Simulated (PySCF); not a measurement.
CHF, SMILES [CH]F (connectivity only; charge and spin as stated), neutral, multiplicity 1. Atoms are numbered in the order given.

```xyz
3

C     -0.1911    -0.7068     0.0000
F      0.0307     0.5958     0.0000
H      0.8696    -1.1214     0.0000
```
Charge 0, spin multiplicity 1.

The structure is a stationary point at PBE-D3(BJ)/def2-TZVPD. The isomer is the one that the SMILES or the coordinates give; other isomers of the formula were not compared.

These are PySCF with PBE0/def2-TZVPD values and carry that method's errors.

ESP charges are fitted to the potential on shells at 1.4 to 2.0 van der Waals radii. Atomic charges (e):

```json
[
 {"atom": "C1", "meta-Löwdin": "0.07", "ESP fit": "[?]", "IAO": "0.05"},
 {"atom": "F2", "meta-Löwdin": "-0.16", "ESP fit": "[?]", "IAO": "-0.18"},
 {"atom": "H3", "meta-Löwdin": "0.09", "ESP fit": "[?]", "IAO": "0.13"}
]
```

Task: Fill in the missing entries. (The exact figures need the calculation; the answer reports its results.)

Result: 
- C1, ESP fit: -0.29
- F2, ESP fit: 0.06
- H3, ESP fit: 0.23
